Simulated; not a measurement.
Reactions of Cl$_{3}$FH$_{2}$SSi$_{2}$ (`F[Si](Cl)(Cl)S[SiH2]Cl`).

Program: an electronic-structure code. Geometries: PBE0-D4/def2-TZVP. ΔE: electronic, gas phase. CCSD(T)/CBS is the MP2 limit (def2-TZVPP, def2-QZVPP) plus CCSD(T) − MP2 in def2-TZVPP, frozen cores. This one scheme is used for every species. DFT in def2-TZVPP. For Ge outer-core shells are correlated without core-valence functions, which leaves a few kJ/mol of doubt a bond. Scalar relativity is left out up to krypton. Each species was taken in one conformer, which may not be the lowest.

```json
{"reaction": "`F[Si](Cl)(Cl)S[SiH2]Cl` + `Cl[SiH](Cl)Cl` → `F[SiH](Cl)Cl` + `Cl[SiH2]S[Si](Cl)(Cl)Cl`", "CCSD(T)/CBS(def2) (kcal/mol)": "0.0"}
{"reaction": "`F[Si](Cl)(Cl)S[SiH2]Cl` + `O[SiH2]F` → `F[SiH2]O[SiH2]Cl` + `F[Si](S)(Cl)Cl`", "CCSD(T)/CBS(def2) (kcal/mol)": "-12.6"}
{"reaction": "`F[Si](Cl)(Cl)S[SiH2]Cl` + `C[SiH3]` → `[SiH3]C[SiH2]Cl` + `F[Si](S)(Cl)Cl`", "CCSD(T)/CBS(def2) (kcal/mol)": "?"}
{"reaction": "`F[Si](Cl)(Cl)S[SiH2]Cl` + `CCN` → `CCN[SiH2]Cl` + `F[Si](S)(Cl)Cl`", "CCSD(T)/CBS(def2) (kcal/mol)": "-0.8"}
{"reaction": "`F[Si](Cl)(Cl)S[SiH2]Cl` + `CC(=O)O` → `CC(=O)O[Si](F)(Cl)Cl` + `S[SiH2]Cl`", "CCSD(T)/CBS(def2) (kcal/mol)": "-6.0"}
{"reaction": "`F[Si](Cl)(Cl)S[SiH2]Cl` + `FCCCl` → `Cl[SiH2]S[Si](Cl)(Cl)Cl` + `FCCF`", "CCSD(T)/CBS(def2) (kcal/mol)": "?"}
{"reaction": "`F[Si](Cl)(Cl)S[SiH2]Cl` + `Cl[SiH2]Cl` → `Cl[SiH2][SiH](Cl)Cl` + `F[Si](S)(Cl)Cl`", "CCSD(T)/CBS(def2) (kcal/mol)": "16.9"}
{"reaction": "`F[Si](Cl)(Cl)S[SiH2]Cl` + `[CH3][GeH2][Cl]` → `Cl[SiH2][GeH2][Cl]` + `CS[Si](F)(Cl)Cl`", "CCSD(T)/CBS(def2) (kcal/mol)": "24.5"}
{"reaction": "`F[Si](Cl)(Cl)S[SiH2]Cl` + NH₃ → `N[Si](F)(Cl)Cl` + `S[SiH2]Cl`", "CCSD(T)/CBS(def2) (kcal/mol)": "-1.9"}
{"reaction": "`F[Si](Cl)(Cl)S[SiH2]Cl` + `C=CNC` → `C=CN(C)[SiH2]Cl` + `F[Si](S)(Cl)Cl`", "CCSD(T)/CBS(def2) (kcal/mol)": "?"}
```

(1) Fill in the missing values. (Estimate.)

Largest T1 diagnostic: 0.015, for `CC(=O)O`.

Answers

(1) The program gave: `F[Si](Cl)(Cl)S[SiH2]Cl` + `C[SiH3]` → `[SiH3]C[SiH2]Cl` + `F[Si](S)(Cl)Cl`: +13.2 kcal/mol; `F[Si](Cl)(Cl)S[SiH2]Cl` + `FCCCl` → `Cl[SiH2]S[Si](Cl)(Cl)Cl` + `FCCF`: +17.6 kcal/mol; `F[Si](Cl)(Cl)S[SiH2]Cl` + `C=CNC` → `C=CN(C)[SiH2]Cl` + `F[Si](S)(Cl)Cl`: -2.2 kcal/mol.

Wall-clock times of runs on species here (4 to 14 atoms): PBE0-D4/def2-TZVPP single point (25 runs), 0.46 to 9 s each on 2 to 4 threads, plus one NVIDIA H100 GPU for 3 of the runs; CCSD(T)/def2-QZVPP single point (4 runs), 7.5 to 27 s each on 2 threads, plus one NVIDIA H100 GPU for 3 of the runs; CCSD(T)/def2-TZVPP single point (25 runs), 1.6 s to 4.1 min each on 2 to 4 threads, plus one NVIDIA H100 GPU for 6 of the runs; PBE0-D4/def2-TZVP vibrational analysis (21 runs), 7.5 s to 3.5 min each on 2 to 4 threads, plus one NVIDIA H100 GPU for 2 of the runs. They ran on various AMD EPYC, Arm Neoverse and Intel Xeon processors (where recorded). Some hosts and some GPUs were shared, and the program was a development build.
